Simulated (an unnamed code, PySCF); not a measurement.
H2BrFSn, singlet, at a GFN2-xTB geometry (such geometries of metal compounds can be far from the true shape) (all electrons, no relativity), with bond 2-1 at 1.8 times its length. Base run: CASSCF(2,2)/STO-3G run with PySCF.

Here is a job for PySCF.
```python
from pyscf import gto, scf, mcscf
import numpy

mol = gto.Mole()
mol.atom = '''
    Sn   -0.805091   -0.276338    0.045329
    F    -2.104315    2.784813   -1.027665
    Br    1.621135    0.080637    0.064220
    H    -1.294359   -1.363926   -1.161285
    H    -1.448863   -0.460163    1.604147
'''
mol.basis = 'sto-3g'
mol.charge = 0
mol.spin = 0
mol.verbose = 4
mol.build()

mf = scf.RHF(mol)
mf.kernel()
mc = mcscf.CASSCF(mf, 2, 2)
mc.fix_spin_(ss=0.0)
mc.kernel()
occ = numpy.linalg.eigvalsh(mc.fcisolver.make_rdm1(mc.ci, mc.ncas, mc.nelecas))[::-1]
ss = mc.fcisolver.spin_square(mc.ci, mc.ncas, mc.nelecas)[0]
print('natural occupations', occ.round(4), ' <S^2>', round(ss, 4))
```

Programs used: unnamed code, PySCF; a row that names a program was run with it.

Each row names what was changed in the base input (with any setting that the change needs).

```tsv
change	ΔE vs base (mEh)	natural occupations	<S^2> of the state
base	0.000	1.16 0.84	0.00
active space = 4 electrons, 5 orbitals	-16.894	1.97 1.16 0.84 0.03 0.00	0.00
active space = 6 electrons, 4 orbitals	-0.001	2.00 2.00 1.16 0.84	0.00
orbitals = fixed (CASCI); correction = SC-NEVPT2	-31.939	1.17 0.83	0.00
active space = 8 electrons, 8 orbitals	___	___	0.00
correction = SC-NEVPT2	-31.648	1.16 0.84	0.00
state_average = 2 states	___	-	-
fix_spin_ = off	0.000	1.16 0.84	0.00
code = unnamed	0.005	-	-
active space = 4 electrons, 6 orbitals	-17.126	1.97 1.16 0.84 0.03 0.00 0.00	0.00
orbitals = fixed (CASCI)	___	1.17 0.83	0.00
```

### Question
Some entries are withheld; supply them.

### Answer

- active space = 8 electrons, 8 orbitals, ΔE vs base (mEh): -43.460
- active space = 8 electrons, 8 orbitals, natural occupations: 1.98 1.97 1.96 1.16 0.84 0.04 0.03 0.02
- state_average = 2 states, ΔE vs base (mEh): 2.279
- orbitals = fixed (CASCI), ΔE vs base (mEh): 5.498

Active orbitals are taken around the Fermi level unless the row says otherwise; CASSCF can end in different local minima, and two programs can end on different orbitals. State-averaged rows give the lowest state.
